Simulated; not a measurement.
Born–Oppenheimer molecular dynamics of H4O3Si (8 atoms, charge 0, multiplicity 1). It starts at the highest image of a converged band. Of that band: Neighbouring images differ by up to 3.0 eV, so the band resolves the path poorly. A vibrational analysis at the climbing image gives one clearly imaginary mode, 2020i cm⁻¹: a first-order saddle point.

These are results of an electronic-structure code, RHF/def2-SVP, not measurements.

```
ensemble                      : NVE (velocity Verlet)
time step                     : 0.5 fs
steps asked                   : 200
starting velocities drawn for : 100 K
seed                          : 10268
```

Frames 2.5 fs apart, positions in Å, forces in eV/Å.

Velocities at 40 fs (Å/ps):

```
Si -12.51 -0.42 -0.51
H 117.49 -4.91 90.03
O 7.84 0.78 3.73
H -6.44 8.66 8.78
O 3.48 7.98 -3.12
H 20.49 34.93 -14.12
O 1.98 -9.95 -6.69
H 5.96 -7.90 26.10
```

```xyz
8
Properties=species:S:1:pos:R:3:forces:R:3 time_fs=40 energy_less_start_eV=-1.699 T=2292
Si -0.299 0.019 0.451 2.52 -1.04 3.01
H -0.864 -0.136 2.587 0.98 0.38 -3.90
O 1.426 -0.002 0.328 -2.47 0.32 0.65
H 1.782 -0.661 -0.245 -0.02 -0.17 -0.04
O -0.822 1.387 -0.206 -0.67 0.26 -0.16
H -0.942 1.526 -1.139 0.10 -0.14 0.36
O -0.789 -1.316 -0.351 -0.45 -0.36 0.13
H -0.805 -2.209 -0.013 0.01 0.75 -0.05
8
Properties=species:S:1:pos:R:3:forces:R:3 time_fs=42.5 energy_less_start_eV=-1.266 T=1734
Si -0.327 0.017 0.452 4.18 -0.79 2.49
H -0.551 -0.137 2.694 -0.01 0.35 -4.00
O 1.440 0.001 0.339 -3.37 0.70 0.86
H 1.771 -0.656 -0.235 0.26 -0.62 -0.48
O -0.815 1.408 -0.214 -0.74 -0.13 -0.27
H -0.886 1.605 -1.151 0.14 -0.37 0.87
O -0.785 -1.341 -0.367 -0.45 0.30 0.68
H -0.790 -2.201 0.048 -0.01 0.57 -0.16
8
Properties=species:S:1:pos:R:3:forces:R:3 time_fs=45 energy_less_start_eV=-1.499 T=2035
Si -0.346 0.013 0.459 5.28 -0.33 2.08
H -0.239 -0.117 2.562 -1.08 0.34 -4.00
O 1.442 0.006 0.352 -2.81 -0.78 -0.59
H 1.771 -0.676 -0.244 -0.35 0.76 0.61
O -0.811 1.427 -0.223 -0.66 -1.15 1.78
H -0.822 1.666 -1.124 0.09 -0.06 -0.80
O -0.783 -1.366 -0.380 -0.43 1.88 0.62
H -0.776 -2.167 0.102 -0.04 -0.67 0.30
8
Properties=species:S:1:pos:R:3:forces:R:3 time_fs=47.5 energy_less_start_eV=-2.358 T=3135
Si -0.354 0.009 0.471 6.01 0.21 1.06
H 0.007 -0.076 2.195 -2.45 0.27 -2.92
O 1.433 0.009 0.364 -2.58 -0.46 -0.69
H 1.756 -0.662 -0.225 0.07 0.29 0.04
O -0.808 1.443 -0.226 -0.71 -1.35 1.23
H -0.752 1.719 -1.129 0.13 -0.38 0.06
O -0.782 -1.383 -0.391 -0.40 1.23 1.72
H -0.764 -2.158 0.167 -0.07 0.19 -0.48
8
Properties=species:S:1:pos:R:3:forces:R:3 time_fs=50 energy_less_start_eV=-1.841 T=2446
Si -0.349 0.005 0.484 3.49 0.91 -7.60
H 0.114 -0.022 1.688 -1.61 -0.05 6.40
O 1.415 0.011 0.374 -1.62 0.20 -0.82
H 1.746 -0.633 -0.208 0.73 -0.55 -0.89
O -0.809 1.454 -0.225 -0.58 -1.35 0.40
H -0.676 1.750 -1.131 -0.01 -0.72 1.00
O -0.783 -1.396 -0.396 -0.31 1.32 2.28
H -0.756 -2.144 0.205 -0.10 0.24 -0.77
8
Properties=species:S:1:pos:R:3:forces:R:3 time_fs=52.5 energy_less_start_eV=-0.963 T=1334
Si -0.338 0.003 0.479 0.86 0.85 -11.50
H 0.148 0.034 1.579 -0.25 0.15 10.98
O 1.391 0.012 0.379 0.31 -1.22 -2.53
H 1.772 -0.623 -0.230 0.00 0.76 0.28
O -0.812 1.459 -0.221 -0.80 -1.99 1.68
H -0.598 1.742 -1.087 0.23 -0.15 -0.51
O -0.785 -1.404 -0.392 -0.29 2.57 1.48
H -0.753 -2.123 0.205 -0.07 -0.97 0.11
8
Properties=species:S:1:pos:R:3:forces:R:3 time_fs=55 energy_less_start_eV=-2.581 T=3419
Si -0.323 0.002 0.454 4.11 0.94 0.99
H 0.145 0.092 2.035 -3.13 -0.28 -1.57
O 1.367 0.009 0.376 0.13 -0.93 -1.83
H 1.801 -0.577 -0.243 -0.23 0.60 0.28
O -0.818 1.457 -0.212 -0.62 -1.75 0.91
H -0.508 1.722 -1.062 0.12 -0.11 -0.12
O -0.788 -1.402 -0.383 -0.29 1.72 1.66
H -0.755 -2.149 0.203 -0.08 -0.19 -0.32
8
Properties=species:S:1:pos:R:3:forces:R:3 time_fs=57.5 energy_less_start_eV=-1.867 T=2508
Si -0.301 0.004 0.428 2.28 0.54 3.03
H -0.027 0.135 2.450 -1.76 -0.44 -3.62
O 1.344 0.003 0.367 -0.30 0.46 -0.02
H 1.823 -0.502 -0.247 0.50 -0.58 -0.79
O -0.826 1.448 -0.199 0.15 -1.20 -0.70
H -0.414 1.695 -1.041 -0.53 -0.24 1.07
O -0.792 -1.395 -0.367 -0.26 0.77 1.68
H -0.762 -2.185 0.183 -0.08 0.68 -0.66
8
Properties=species:S:1:pos:R:3:forces:R:3 time_fs=60 energy_less_start_eV=-1.422 T=1933
Si -0.274 0.007 0.409 -0.44 -0.01 3.61
H -0.306 0.153 2.655 -0.58 -0.45 -3.80
O 1.321 -0.002 0.356 1.90 -0.06 -0.70
H 1.863 -0.449 -0.283 -0.36 0.12 0.29
O -0.833 1.435 -0.189 -0.12 -1.32 0.02
H -0.346 1.659 -0.968 -0.10 0.41 -0.13
O -0.797 -1.383 -0.345 -0.29 1.68 0.47
H -0.773 -2.192 0.131 -0.02 -0.36 0.24
8
Properties=species:S:1:pos:R:3:forces:R:3 time_fs=62.5 energy_less_start_eV=-1.410 T=1919
Si -0.248 0.009 0.398 -3.31 -0.49 4.26
H -0.621 0.143 2.633 0.38 -0.44 -3.77
O 1.304 -0.006 0.343 3.83 -0.04 -0.80
H 1.887 -0.394 -0.308 -0.56 0.19 0.58
O -0.842 1.417 -0.178 -0.10 -1.04 -0.01
H -0.284 1.644 -0.900 0.04 0.78 -0.57
O -0.803 -1.366 -0.322 -0.30 1.14 0.07
H -0.785 -2.213 0.087 0.01 -0.10 0.24
8
Properties=species:S:1:pos:R:3:forces:R:3 time_fs=65 energy_less_start_eV=-1.951 T=2617
Si -0.228 0.011 0.396 -5.52 -0.80 4.90
H -0.913 0.108 2.386 1.43 -0.40 -3.59
O 1.301 -0.011 0.328 3.54 0.81 0.76
H 1.887 -0.332 -0.308 0.81 -0.60 -0.83
O -0.850 1.396 -0.168 1.08 0.10 -1.58
H -0.228 1.672 -0.856 -1.05 0.39 0.55
O -0.810 -1.345 -0.298 -0.31 -0.52 -0.09
H -0.796 -2.235 0.056 0.02 1.01 -0.12
8
Properties=species:S:1:pos:R:3:forces:R:3 time_fs=67.5 energy_less_start_eV=-3.025 T=3995
Si -0.221 0.011 0.404 -6.39 -0.99 4.56
H -1.118 0.049 1.929 2.45 -0.25 -2.23
O 1.312 -0.013 0.315 4.14 0.45 0.19
H 1.921 -0.298 -0.343 -0.07 -0.16 0.04
O -0.854 1.374 -0.164 0.80 0.86 -1.55
H -0.227 1.726 -0.789 -0.66 0.50 -0.01
O -0.819 -1.325 -0.274 -0.31 -0.15 -1.34
H -0.806 -2.210 0.023 0.05 -0.25 0.34
```

Of the whole run (100 fs, mean temperature of the second half 2447 K): The conserved energy stayed within 3 meV per atom of its start (net change 0.018 meV per atom), so there is no drift, though single steps change it by up to 21 meV in the whole system, a sign of fast motions only just resolved. The kinetic energy rose, since the run started high on the potential surface and went downhill. A run of 0.1 ps of so small a system gives no equilibrium averages. The orbitals stay closed-shell, which can raise the energy where a bond breaks towards radicals; this wasn't checked here.

Run time: 3.3 min on 1 thread of Arm Neoverse V1, on a shared host, peak memory 0.13 GiB.
